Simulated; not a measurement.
Bh II, 106 electrons, occupied as [Rn] 5f14 6d4 7s1 7p1 (not the ground configuration).

All-electron calculation, scalar-relativistic Kohn-Sham, BLYP, spin-unpolarised, spherical densities, finite nucleus; Fermi nuclear charge, rms radius 5.97 fm (estimated from 0.836 A^(1/3) + 0.57 fm). Program: a radial shooting solver on a logarithmic mesh with Libxc functionals.

Energy parts (eV):
part                       energy
total                 -1128748.27
kinetic                1439632.24
electron-nucleus      -2958346.19
Hartree                 407006.70
exchange-correlation    -17041.02

Orbitals (lengths in bohr, moments of r in powers of bohr; r(90%) holds 90 % of the orbital's charge):
orbital  occ.  eigenvalue (eV)  r(90%)      <r>      <r^2>       <r^4>
1s          2        -169887.8  0.0202  0.01069  0.0001649   8.307e-08
2s          2        -33831.05  0.0707  0.04483   0.002412  0.00001044
2p          6        -26225.04  0.0725  0.04411   0.002397  0.00001160
3s          2        -8951.830   0.172   0.1165    0.01559   0.0003689
3p          6        -6907.207   0.187   0.1247    0.01808   0.0005118
3d         10        -5540.305   0.177   0.1146    0.01533   0.0004074
4s          2        -2491.677   0.356   0.2489    0.06996    0.006970
4p          6        -1828.603   0.397   0.2757    0.08631     0.01077
4d         10        -1307.853   0.419   0.2847    0.09307     0.01312
4f         14        -805.8228   0.415   0.2720    0.08547     0.01239
5s          2        -619.3157   0.698   0.4965     0.2756      0.1055
5p          6        -401.8419   0.807   0.5695     0.3640      0.1871
5d         10        -216.9086   0.938   0.6489     0.4774      0.3375
6s          2        -108.8812    1.49    1.051      1.233       2.155
6p          6         -54.9555    1.90    1.324      1.968       5.717
5f         14         -47.5192    1.27   0.8295     0.8118       1.191
7s          1         -16.1327    3.83    2.656      7.910       93.14
6d          4         -14.4874    3.06    2.016      4.714       38.42
7p          1          -7.8850    5.54    3.794      16.23       402.3

The highest occupied level is 7p at -7.885 eV. Summed over all electrons, <r^2> = 79.24 bohr^2, which gives a Langevin (diamagnetic) susceptibility term of -62.8 x 10^-6 cm^3/mol. The density falls to 0.001 e/bohr^3 at r = 4.71 bohr. The electron density at the nucleus is 2.568e+07 e/bohr^3 (large components only).

The run behind this needed 0.19 s of wall time on one thread (processor not recorded).
